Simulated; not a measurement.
Input (CCSD(T)/def2-QZVPP): A basis named .json is the Basis Set Exchange file of that set.

Input:
```yaml
crystal:
  periodic: [false, false, false]
  atoms:
    - {symbol: Mg, position_ang: [0.76862717, 0.74646260, 1.00834911]}
    - {symbol: Cl, position_ang: [0.69058726, -0.01949835, -1.26968230]}
    - {symbol: Cl, position_ang: [-1.23314762, -0.50741643, 0.55790645]}
basis:
  gaussian:
    orbitals: def2-QZVPP.json
magnetization: {spin_polarized: true, initial_magnetization: 2}
correlation: {method: ccsd_t, electrons: outside_noble_gas}
```

End of the output:

```
mean field evaluation 8: about -30441.3568 eV, gradient 1.8e-1 eV
mean field evaluation 16: about -30440.1699 eV, gradient 9.0e0 eV
mean field evaluation 32: about -30441.0875 eV, gradient 2.0e0 eV
mean field evaluation 64: about -30439.1751 eV, gradient 1.3e0 eV
mean field evaluation 96: about -30438.2216 eV, gradient 4.0e-1 eV
mean field evaluation 128: about -30439.0136 eV, gradient 4.2e0 eV
mean field evaluation 160: about -30438.2081 eV, gradient 8.0e-1 eV
mean field evaluation 192: about -30438.1474 eV, gradient 3.7e-4 eV
mean field -30441.35762965 eV, -1118.6992589965 hartree, gradient 5.2e-6 eV, S^2 2.026526; 9 other end points of the search recorded, 0 dependent functions left out
determinant -30441.35762965 eV, -1118.6992589965 hartree, with singles and doubles -30454.13852784 eV, -1119.1689483418 hartree
determinant -30439.74608865 eV, -1118.6400359570 hartree, with singles and doubles -30452.58983796 eV, -1119.1120350382 hartree
determinant -30439.20519758 eV, -1118.6201585766 hartree, with singles and doubles -30452.05547977 eV, -1119.0923977371 hartree
determinant -30438.49764367 eV, -1118.5941564501 hartree, with singles and doubles -30451.54692925 eV, -1119.0737088500 hartree
determinant -30438.23182102 eV, -1118.5843876478 hartree, with singles and doubles -30450.99925314 eV, -1119.0535821244 hartree
determinant -30438.14737007 eV, -1118.5812841328 hartree, with singles and doubles -30451.23156925 eV, -1119.0621195839 hartree
determinant -30441.35762965 eV, -1118.6992589965 hartree, with singles and doubles -30454.03936854 eV, -1119.1653043046 hartree
15 core orbitals not correlated
reference -30441.35762965 eV, -1118.6992589965 hartree; 9, 7 occupied and 179, 181 virtual orbitals, 1232 factors
second order -11.77990205 eV of doubles, -0.00000000 eV of singles
coupled cluster: 1.99 GiB planned
cycle   1  -12.68179462 eV  change   -5.6e-5 eV  update   5.4e-4
cycle   2  -12.68183879 eV  change   -4.4e-5 eV  update   4.2e-4
cycle   3  -12.68168816 eV  change    1.5e-4 eV  update   2.7e-4
cycle   4  -12.68168811 eV  change    4.7e-8 eV  update   1.9e-4
cycle   5  -12.68187493 eV  change   -1.9e-4 eV  update   7.2e-5
cycle   6  -12.68184567 eV  change    2.9e-5 eV  update   2.9e-5
cycle   7  -12.68179804 eV  change    4.8e-5 eV  update   6.8e-6
cycle   8  -12.68179464 eV  change    3.4e-6 eV  update   1.9e-6
perturbative correction -0.62771007 eV, -0.0230679198 hartree
Total energy: -30454.66713437 eV, -1119.1883742734 hartree
```
